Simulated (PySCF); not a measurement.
CdTe (SMILES [Cd]=[Te]), singlet, geometry from GFN2-xTB (such geometries of metal compounds can be far from the true shape) (core potentials on Cd, Te).

The PySCF input:
```python
from pyscf import gto, scf, dft, tdscf

mol = gto.Mole()
mol.atom = '''
    Cd   -0.000000   -0.000000   -1.302979
    Te    0.000000    0.000000    1.202750
'''
mol.basis = 'def2-svp'
mol.ecp = {'Cd': 'def2-svp', 'Te': 'def2-svp'}
mol.charge = 0
mol.spin = 0
mol.verbose = 3
mol.build()

mf = dft.RKS(mol)
mf.xc = 'pbe0'
mf.kernel()
td = mf.TDA()
td.nstates = 2
td.kernel()
td.analyze(verbose=3)
```

**Question.** What does this run give for the excitation energies found, nuclear repulsion energy, total energy, lowest excitation energy found?

**Answer.** 
The excitation energies found comes out as 0.59, 0.59 eV. The nuclear repulsion energy comes out as 101.3697 Eh and the total energy is -435.7413 Eh. The lowest excitation energy found is 0.59 eV.
